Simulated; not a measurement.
`[NH2][K]` + CH₃SH → `C[S][K]` + NH₃ at 600 K and 1 bar (ligand exchange at a K–N bond).

Gas-phase electronic energies from the program, PBE0-D4/def2-TZVP geometries. CBS: MP2 limit from def2 TZ/QZ plus the TZ coupled-cluster correction, frozen cores. This one scheme is used for every species. For K outer-core shells are correlated without core-valence functions, which leaves a few kJ/mol of doubt a bond. Scalar relativity is left out up to krypton.

```
   species  CCSD(T)/CBS energy (Eh)  H − E (kJ/mol)  S (J/(mol·K))
`[NH2][K]`               -655.33366            87.3          294.5
     CH₃SH               -438.22835           152.3          296.8
 `C[S][K]`              -1037.10009           137.8          381.1
       NH₃                -56.50880           112.4          219.5
```

H − E and S are ideal-gas, rigid-rotor, harmonic terms from PBE0-D4/def2-TZVP. 1 Eh = 2625.50 kJ/mol, R = 8.31446 J/(mol·K).

**Question.** By hand: ΔE, ΔH, ΔS and ΔG.

**Answer.** ΔE = (-1037.10009) + (-56.50880) − (-655.33366) − (-438.22835) = -0.04688 Eh = -123.1 kJ/mol. Δ(H − E) = 137.8 + 112.4 − 87.3 − 152.3 = 10.6, so ΔH = -112.5 kJ/mol. ΔS = 381.1 + 219.5 − 294.5 − 296.8 = 9.3 J/(mol·K). ΔG = -112.5 − 600 × (9.3)/1000 = -118.1 kJ/mol.

**Question.** By hand: the equilibrium constant, and the temperature at which ΔG would vanish if ΔH and ΔS stayed fixed.

**Answer.** log₁₀ K = −ΔG/(RT ln 10) = 10.3. ΔH and −TΔS have one sign here, so there is no such temperature.

The number of gas molecules stays the same, so ΔS is small and ΔH decides. A doubt of 5 kJ/mol in ΔE shifts log₁₀ K by 0.4 here. Modes under 60 cm⁻¹, often nearly free rotors, make the harmonic entropy too high. These are equilibria of isolated gas molecules and say nothing of rates. Largest T1 diagnostic: 0.010 (customary marks: 0.02 for closed shells, 0.045 for open ones).

Wall times of runs on species here (4 to 6 atoms): PBE0-D4/def2-TZVP relaxation (4 runs), 2.4 to 29 s each; PBE0-D4/def2-TZVP vibrational analysis (4 runs), 7.5 to 90 s each. They ran on 2 to 4 threads of AMD EPYC 7R13 or Intel Xeon 6975P-C (where recorded). Some hosts were shared, and the program was a development build.
